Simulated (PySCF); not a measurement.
Molecule: SMILES [P+](C)(C)(C)[B-](F)(F)F, C3H9BF3P.

Atom-mapped SMILES (the numbers label the heavy atoms): `[CH3:1][P+:2]([CH3:3])([CH3:4])[B-:5]([F:6])([F:7])[F:8]`; H(Xn) means a hydrogen on atom n.

Geometry PBE0-D3(BJ)/def2-SVP throughout; GIAO in PySCF 2.14.0 with density-fitted response routines, gas phase, one conformer, non-relativistic; equivalent atoms averaged; functional PBE0.

Question: How do the absolute shieldings σ depend on the basis set? (ppm; last column core-seconds on 1 thread of an Arm Neoverse V1, shared host)

Answer: 
```csv
basis set,functions,C1/C3/C4,P2,B5,F6/F7/F8,H(C1)/H(C3)/H(C4),core-s
STO-3G,53,224.8,668.8,129.8,426.4,31.77,6.2
6-31G,94,193.5,483.2,112.4,332.7,31.62,13
6-31G*,134,187.7,419.7,111.9,337.6,30.97,19
pcSseg-1,188,176.5,373.1,101.9,323.9,30.14,25
"6-311+G(2d,p)",278,178.2,354.4,103.4,324.4,30.33,52
```

Question: Which nucleus moves most, in ppm?

Answer: P2 (phosphorus bonded to 3 C, B): from 354.4 ppm with 6-311+G(2d,p) to 668.8 ppm with STO-3G. The smallest spread is 1.63 ppm, at H(C1)/H(C3)/H(C4). Proton shifts span only some 12 ppm, so a few tenths of a ppm matter as much there as several ppm in carbon.

Question: Taking the largest basis, 6-311+G(2d,p) (278 functions), as the yardstick, rank the others by their worst heavy-atom deviation.

Answer: pcSseg-1 18.7 ppm (188 functions), 6-31G* 65.3 ppm (134 functions), 6-31G 128.7 ppm (94 functions), STO-3G 314.3 ppm (53 functions).

A small basis that lands close on one nucleus may do so by chance; judge by the trend and by all nuclei.
